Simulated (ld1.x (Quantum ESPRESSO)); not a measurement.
Scattering properties, TM potential for polonium (Po)

ld1.x (Quantum ESPRESSO) 7.5 input, shortened:

```
&input
   title='Po', zed=84., rel=1, dft='PZ', iswitch=3,
   config='[Xe] 4f14 5d10 6s2 6p4'
 /
 &inputp
   pseudotype=2, tm=.true., lloc=1,
   nlcc=.true., rcore=0.82
 /
2
6S  1  0   2.00   0.00  1.90  1.90  0.0
6P  2  1   4.00   0.00  2.05  2.05  0.0
 &test
   configts(1)='6s2 6p4'
 /
```

The phase is arctan(r·u′/u) with u = r·R(r), unwrapped; energies in Ry, scanned from -3 to 5 Ry. A pole is an energy at which the radial function vanishes at the test radius. The pseudo phase is shifted by a multiple of π to meet the all-electron one at the reference energy, and phase errors are pseudo minus all-electron; the curves can meet again beyond the range given. Levels narrower than the energy grid can be missing from the lists of poles.

For each channel, where are the poles, and over which energies does the pseudopotential scatter like the atom?

```json
{"channel": "s", "radius (bohr)": "2.25", "reference energy (Ry)": "-1.26", "poles, all-electron": "0.86", "poles, pseudo": "0.71", "unbroken range about the reference energy with phases within 0.05 rad": "below 1.9", "phase error 1 Ry above the reference energy (rad)": "-0.005"}
{"channel": "p", "radius (bohr)": "2.25", "reference energy (Ry)": "-0.43", "poles, all-electron": "3.21", "poles, pseudo": "2.80", "unbroken range about the reference energy with phases within 0.05 rad": "below 3.8", "phase error 1 Ry above the reference energy (rad)": "-0.011"}
```

Phases in the s channel:

```tsv
E (Ry)	all-electron	pseudo
-3.00	1.093	1.088
-2.76	1.022	1.017
-2.52	0.921	0.915
-2.28	0.766	0.759
-2.04	0.515	0.507
-1.80	0.117	0.110
-1.56	-0.381	-0.383
-1.32	-0.789	-0.789
-1.08	-1.049	-1.049
-0.84	-1.209	-1.211
-0.60	-1.314	-1.317
-0.36	-1.387	-1.392
-0.12	-1.441	-1.448
0.12	-1.483	-1.491
0.36	-1.516	-1.527
0.60	-1.544	-1.558
0.84	-1.569	-1.586
1.08	-1.590	-1.611
1.32	-1.609	-1.637
1.56	-1.627	-1.662
1.80	-1.643	-1.690
2.04	-1.660	-1.722
2.28	-1.676	-1.761
2.52	-1.692	-1.814
2.76	-1.708	-1.896
3.00	-1.725	-2.050
3.24	-1.743	-2.439
3.48	-1.763	-3.480
3.72	-1.785	-4.199
3.96	-1.809	-4.441
4.20	-1.838	-4.552
4.44	-1.871	-4.617
4.68	-1.911	-4.661
4.92	-1.961	-4.693
```

The run behind this took 1.9 s of wall time on one thread (processor not recorded).
